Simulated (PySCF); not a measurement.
Atom-mapped SMILES (the numbers label the heavy atoms): `[NH2:1][c:2]1[cH:3][cH:4][cH:5][c:6]([B:7]([F:8])[F:9])[cH:10]1`. Hydrogens are named by the atom that carries them.

PySCF 2.14 calculation with shieldings: GIAO B97-2/pcSseg-1 and structure optimised with PBE0-D3(BJ)/def2-SVP; isolated molecule, fast rotation and ring inversion assumed for equivalent nuclei, relativity neglected, single conformer.

Chemical shifts δ = σref − σ; 13C and 1H vs TMS; 15N against NH3; 11B vs BF3·OEt2; 19F against CFCl3, all at this level.

| atoms | nucleus | count | δ (ppm) |
| --- | --- | --- | --- |
| F8/F9 | 19F | 2 | -94.3 |
| B7 | 11B | 1 | 24.3 |
| H(C4) | 1H | 1 | ? |
| H(N1) | 1H | 2 | 3.17 |
| N1 | 15N | 1 | 73.7 |
| C5 | 13C | 1 | 127.8 |
| C6 | 13C | 1 | 125.8 |
| H(C5) | 1H | 1 | 7.30 |
| C3 | 13C | 1 | ? |
| H(C3) | 1H | 1 | ? |
| C10 | 13C | 1 | 121.9 |
| C2 | 13C | 1 | 147.8 |
| C4 | 13C | 1 | ? |
| H(C10) | 1H | 1 | 7.06 |

**Question.** Estimate the values marked ?.

**Answer.** 
- C4: 131.8 ppm, aromatic CH; the aromatic region
- C3: 119.8 ppm, aromatic CH; resonance donation from the substituent shields this position
- H(C4): 7.25 ppm, hydrogen on an aromatic CH; the ring current deshields protons in the ring plane
- H(C3): 6.68 ppm, hydrogen on an aromatic CH; π donation from the O or N substituent shields it against benzene

The OH or NH signal is concentration- and solvent-dependent in practice; the value given is the gas-phase one. A carbon bonded to boron is broadened by the quadrupolar boron nucleus and is often missing from a measured spectrum. Shifts are as computed. Against solution values, carbons near 30 ppm lie about +1 ppm off and those near 130 ppm about +2 ppm. Of 1313 compounds with measured shifts, 239 miss one by over three times the rms of a fit or turn the order of signals round; such compounds aren't used in these exercises. Unscaled 19F shifts against computed CFCl3 carry errors that often reach 10 to 50 ppm. Experimental scales use liquid or dissolved standards, which lie at an offset from isolated NH3 (liquid NH3: subtract about 20 ppm).

Cost: the B97-2/pcSseg-1 NMR shielding run behind this (16 atoms in its input) took 54 s of wall time on one thread of Arm Neoverse N1, with a peak memory of 1 GiB. The host was shared with other jobs, which can slow a run.
